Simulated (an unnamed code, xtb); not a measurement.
One start, two levels: Si(OH)4 (intended: SMILES O[Si](O)(O)O), every atom displaced at random, sigma 0.30 A.

```xyz
9

O     -0.8284    -0.0897    -0.9377
Si     0.2000    -0.2653     0.5180
O     -1.0457    -0.1580     1.8124
O      0.2280    -1.1440    -0.8738
O      1.0292     1.0350    -0.1189
H     -1.8454     0.8282    -0.1878
H      1.3453     0.5732     1.9403
H     -0.0744    -1.9030    -1.1830
H      0.9914     1.1235    -0.9695
```
Charge 0, spin multiplicity 1.

With GFN2-xTB in xtb 6.7.1 the first stationary point (minimum of the loosely bound pieces) lies 211.5 kcal/mol below the start; it ends as a complex of H2O2Si + H2O2 (closest contact O3···H6 1.9 Å), SMILES O=[SiH]O.OO; point group C1.

Q: What does PBE0/def2-TZVP, restricted (unnamed code) give from the same start?

A: A different structure: the first stationary point (minimum) lies 269.9 kcal/mol below the start; it ends as an isomer (against the intended structure's bonds: lost O1–H6, Si2–O4, O3–H7; formed O1–O4, Si2–H7, O3–H6), SMILES OO[SiH](O)O; point group C1.
Bonds (Å): O1–Si2 1.673, O1–O4 1.440, Si2–O3 1.627, Si2–O5 1.633, Si2–H7 1.469, O3–H6 0.959, O4–H8 0.966, O5–H9 0.958; angles (°): Si2–O1–O4 104.6, O1–Si2–O3 113.5, O1–Si2–O5 103.5, O1–Si2–H7 109.6, O3–Si2–O5 108.2, O3–Si2–H7 106.9, O5–Si2–H7 115.4, Si2–O3–H6 117.2, O1–O4–H8 100.9, Si2–O5–H9 118.0. GFN2-xTB: Distances between the pieces and their soft modes are only loosely converged.
PBE0: Another start of this set ends 110.2 kcal/mol lower at this level (the intended structure, SMILES O[Si](O)(O)O; S4). Bonds are judged by distance (1.2 times the sum of covalent radii, 1.32 for bridging hydrogen, 1.5 where pieces are held stiffly; atoms across a flat four-ring of two O, N, S or halogen bridges, and doubly bridged s-block atoms, are not joined).
